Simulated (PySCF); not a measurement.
Which determinant of At₂⁺ lies lowest?

Unrestricted PBE0; At cc-pVDZ-PP with ECP60; scalar-relativistic core potentials (PySCF 2.14). Outer shells of the fragments: At+ 5d10 6s2 6p4; At 5d10 6s2 6p5.

Followed along the bond (rough minima from three points):

| 2Ms+1 | unpaired | ⟨S²⟩ at the start | R at minimum (Å) | Te (eV) |
| --- | --- | --- | --- | --- |
| 2 | π ↑ | 0.75 | 2.80 | 0.00 |
| 4 | σ ↑, π ↑↑ | 3.76 | none in the scan | ≤ 0.96 |
| 2 | σ ↑, π ↑↓ | 1.76 | none in the scan | ≤ 1.38 |
| 2 | σ ↓, π ↑↑ | 1.76 | none in the scan | ≤ 1.39 |

Solutions found at the starting distance of 2.950 Å, counted from the lowest of them; the search is not exhaustive and high or unbound solutions are not listed, so other states can lie among these:

| 2Ms+1 | unpaired | term | E (eV) | ⟨S²⟩ | ⟨Lz²⟩ |
| --- | --- | --- | --- | --- | --- |
| 2 | π ↑ | ²Π | 0.00 | 0.75 | 1.00 |
| 4 | σ ↑, π ↑↑ | ⁴Σ⁻ | 0.86 | 3.76 | 0.00 |
| 2 | σ ↑, π ↑↓ | mixed | 1.28 | 1.76 | 2.01 |
| 2 | σ ↓, π ↑↑ | mixed | 1.28 | 1.76 | 0.00 |
| 4 | σ ↑, π ↑↑ | mixed | 1.73 | 3.75 | 2.01 |
| 2 | σ ↑ | mixed | 1.93 | 0.75 | 2.00 |
| 4 | σ ↑↑, π ↑ | ⁴Π | 3.34 | 3.75 | 1.00 |
| 2 | π ↑ | ²Π | 3.85 | 0.75 | 1.00 |

A term symbol is given only where ⟨S²⟩ and ⟨Lz²⟩ are close to those of a pure state; real π, δ and φ orbitals otherwise mix terms, and g/u labels are left off.

These are scalar-relativistic numbers at best; spin–orbit coupling would shift them, the dissociation energy most. Counting both spins, an empty level lies below a filled one in some of these solutions, because spin and occupation are held.

Timing: the PySCF run behind this (2 atoms in its input) needed 8.2 s of wall time on one thread (processor not recorded).
